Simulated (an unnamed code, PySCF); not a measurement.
Isomers of C3H4O. All species are isolated molecules in the gas phase. One relaxed conformer stands for each flexible species; it need not be the lowest. Strings in code marks are SMILES.

Quantity: vertical ionisation energy (energy after one electron is removed minus that of the parent at the parent's geometry), in eV.

Level 1: B3LYP/6-31G* // PBE-D3(BJ)/def2-TZVP (PySCF)
Level 2: PBE/6-31G* // PBE-D3(BJ)/def2-TZVP (PySCF)
Level 3: minus the HOMO energy of PBE-D3(BJ)/def2-TZVP (PySCF)
Level 4: HF/cc-pVTZ // PBE-D3(BJ)/def2-TZVP (unnamed code)

| species | level 1 | level 2 | level 3 | level 4 |
|---|---|---|---|---|
| `OC1=CC1` (H–O–C–C torsion 180°) | 8.70 | 8.57 | 5.35 | 7.84 |
| `CC=C=O` | 8.86 | 8.71 | 5.40 | 7.98 |
| `C#CCO` | 9.91 | 9.54 | 6.48 | 9.25 |
| `C=C1CO1` | 9.16 | 9.08 | 5.78 | 8.26 |
| `O=C1CC1` | 9.27 | 9.06 | 5.53 | 8.42 |
| `CC#CO` | 8.92 | 8.74 | 5.42 | 8.18 |
| `C#COC` | 9.20 | 9.06 | 5.73 | 8.43 |
